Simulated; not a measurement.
Reaction (cleavage of the Ge–B bond): `OC1N[B]1[GeH3]` + `O[Si](F)(Cl)Cl` → `F[Si](Cl)(Cl)[O][GeH3]` + `OC1BN1`

Computed with an electronic-structure code on PBE0-D4/def2-TZVP structures; ΔE is electronic, products minus reactants. CBS: MP2 limit from def2 TZ/QZ plus the TZ coupled-cluster correction, frozen cores. DFT in def2-TZVPP. B3LYP here is the variant with VWN-RPA as its local correlation; programs differ in this. For Ge outer-core shells are correlated without core-valence functions, which leaves a few kJ/mol of doubt a bond. Scalar relativity is left out up to krypton. One conformer a species, not always the lowest.

```tsv
level	ΔE (kcal/mol)	difference from CCSD(T)/CBS
PBE-D4	-5.2	2.9
r2SCAN-D4	-7.6	0.5
PBE0-D4	-6.5	1.6
B3LYP-D4	-9.9	-1.8
B2PLYP	-9.5	-1.4
PBE	-4.6	3.5
HF/def2-TZVPP	-14.9	-6.8
CCSD/def2-TZVPP	-9.2	-1.1
CCSD(T)/def2-TZVPP	-8.5	-0.4
CCSD/CBS(def2)	-8.8	-0.7
CCSD(T)/CBS	-8.1	0
```

Largest T1 diagnostic among the species: 0.013.

From PBE to PBE0 (25 % exact exchange), in def2-TZVPP and without D4, ΔE moves by −1.3 kcal/mol. In def2-TZVPP, CCSD(T) changes the Hartree–Fock value by +6.4 kcal/mol (the triples alone add +0.7 kcal/mol) and MP2 changes it by +5.8 kcal/mol. The D4 term adds −1.1 kcal/mol with B3LYP and −0.6 kcal/mol with PBE0; it sums over pairs of atoms, weighted by their polarisabilities, and B3LYP, whose exchange is more repulsive, gets the larger term.

CCSD(T)/CBS has its own doubt, a few kJ/mol and more with outer-core shells, so smaller differences from it don't rank the levels.

Wall times of runs on species here (6 to 11 atoms): PBE0-D4/def2-TZVPP single point (4 runs), 1.7 to 4 s each on 2 to 4 threads, plus one NVIDIA H100 GPU for one of the runs; CCSD(T)/def2-TZVPP single point (4 runs), 6.5 s to 3.7 min each on 2 to 4 threads, plus one NVIDIA H100 GPU for one of the runs. The processor was Arm Neoverse V2 (where recorded). Some hosts and some GPUs were shared, so the times are rough. The program was a development build.
